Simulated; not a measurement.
Reactions of H₄OSSi, SMILES `O[SiH2]S`.

Program: an electronic-structure code. Geometries: PBE0-D4/def2-TZVP. ΔE: electronic, gas phase. CCSD(T)/CBS adds triple-zeta CCSD(T) − MP2 to the extrapolated MP2 energy (def2 sets, frozen cores). This one scheme is used for every species. Functionals use def2-TZVPP. No spin–orbit coupling; open shells (•) take unrestricted orbitals. Elements past krypton have def2 core potentials. For Br, Se, Sn, Ti outer-core shells are correlated without core-valence functions, which leaves a few kJ/mol of doubt a bond. Scalar relativity is left out up to krypton. One conformer a species, not always the lowest.

```csv
reaction,HF/CBS(def2) (kJ/mol),MP2/CBS(def2) (kJ/mol),ωB97M-V (kJ/mol)
`O[SiH2]S` + `C[SiH](N)O` → `C[SiH](O)N[SiH2]O` + H₂S,-13,-9,-13
`O[SiH2]S` + `[SiH3][SiH2]Cl` → `O[SiH2][SiH]([SiH3])Cl` + H₂S,84,78,74
`O[SiH2]S` + `[CH3][SnH3]` → `[CH3][SnH2][SiH2]S` + H₂O,100,65,78
`O[SiH2]S` + `C[O][AlH2]` → `C[O][AlH][SiH2]S` + H₂O,121,96,99
`O[SiH2]S` + `C[Se][Ti]([OH])([F])[Cl]` → `C[Se][SiH2]O` + `[OH][Ti]([F])([SH])[Cl]`,9,22,13
`O[SiH2]S` + `CNC` → `CN(C)[SiH2]S` + H₂O,59,32,40
`O[SiH2]S` + `C[O][SnH]([OH])[Br]` → `CO[SiH](O)S` + `[OH][SnH2][Br]`,-95,-78,-89
`O[SiH2]S` + `F[C](F)F`• → `O[SiH2][S]`• + `FC(F)F`,-88,-75,-80
`O[SiH2]S` + `O=CO[SiH3]` → `O=CO[SiH2][SiH2]O` + H₂S,80,76,67
`O[SiH2]S` + `[SiH3]P` → `O[SiH2][SiH2]P` + H₂S,82,79,76
```

**Question.** Give the CCSD(T)/CBS values in the same order. (Estimate.)

**Answer.** The program gave: -12, 70, 66, 89, 18, 35, -79, -81, 66, 71 kJ/mol.

Largest T1 diagnostic: 0.025, for `[OH][Ti]([F])([SH])[Cl]`, so its coupled-cluster energy is less sure.

Wall-clock times of runs on species here (3 to 15 atoms): PBE0-D4/def2-TZVPP single point (26 runs), 0.2 to 8 s each on 2 to 4 threads, plus one NVIDIA H100 GPU for 3 of the runs; PBE0-D4/def2-TZVP vibrational analysis (15 runs), 0.8 s to 3.9 min each on 2 to 4 threads. They ran on various AMD EPYC and Arm Neoverse processors (where recorded). Some hosts and some GPUs were shared, so the times are rough. The program was a development build.
